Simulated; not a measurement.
`[CH3][Al]([NH2])[AlH2]` + H₂O → `[CH3][Al]([OH])[AlH2]` + NH₃ at 600 K and 1 bar (formal hydrolysis of the Al–N bond).

Calculated with an electronic-structure code (gas phase, PBE0-D4/def2-TZVP geometries, no zero-point term in ΔE). CCSD(T)/CBS adds triple-zeta CCSD(T) − MP2 to the extrapolated MP2 energy (def2 sets, frozen cores). This one scheme is used for every species. One conformer a species, not always the lowest.

```json
{"species": "`[CH3][Al]([NH2])[AlH2]`", "CCSD(T)/CBS energy (Eh)": "-581.02251", "H − E (kJ/mol)": "267.0", "S (J/(mol·K))": "491.0"}
{"species": "H₂O", "CCSD(T)/CBS energy (Eh)": "-76.37941", "H − E (kJ/mol)": "76.8", "S (J/(mol·K))": "212.8"}
{"species": "`[CH3][Al]([OH])[AlH2]`", "CCSD(T)/CBS energy (Eh)": "-600.90874", "H − E (kJ/mol)": "231.8", "S (J/(mol·K))": "479.2"}
{"species": "NH₃", "CCSD(T)/CBS energy (Eh)": "-56.50880", "H − E (kJ/mol)": "112.4", "S (J/(mol·K))": "219.5"}
```

H − E and S are ideal-gas, rigid-rotor, harmonic terms from PBE0-D4/def2-TZVP, for one conformer and one mirror image of each species. 1 Eh = 2625.50 kJ/mol, R = 8.31446 J/(mol·K).

Task: By hand: ΔE, ΔH, ΔS and ΔG.

Result: ΔE = (-600.90874) + (-56.50880) − (-581.02251) − (-76.37941) = -0.01562 Eh = -41.0 kJ/mol. Δ(H − E) = 231.8 + 112.4 − 267.0 − 76.8 = 0.4, so ΔH = -40.6 kJ/mol. ΔS = 479.2 + 219.5 − 491.0 − 212.8 = -5.1 J/(mol·K). ΔG = -40.6 − 600 × (-5.1)/1000 = -37.5 kJ/mol.

Task: By hand: the equilibrium constant, and the temperature at which ΔG would vanish if ΔH and ΔS stayed fixed.

Result: log₁₀ K = −ΔG/(RT ln 10) = 3.3. ΔG = 0 at ΔH/ΔS = 7961 K, far beyond where these terms or the molecules hold.

The number of gas molecules stays the same, so ΔS is small and ΔH decides. A doubt of 5 kJ/mol in ΔE shifts log₁₀ K by 0.4 here. Other conformers and mirror images would add mixing entropy, several J/(mol·K) or more a flexible species. Modes under 60 cm⁻¹, often nearly free rotors, make the harmonic entropy too high. These are equilibria of isolated gas molecules and say nothing of rates. Largest T1 diagnostic: 0.012 (customary marks: 0.02 for closed shells, 0.045 for open ones).

Wall-clock times of runs on species here (3 to 11 atoms): PBE0-D4/def2-TZVP relaxation (4 runs), 0.8 s to 3.6 min each; PBE0-D4/def2-TZVP vibrational analysis (4 runs), 0.8 s to 2.6 min each. They ran on 2 threads of various AMD EPYC and Arm Neoverse processors (where recorded). Some hosts were shared with other jobs. The program was a development build.
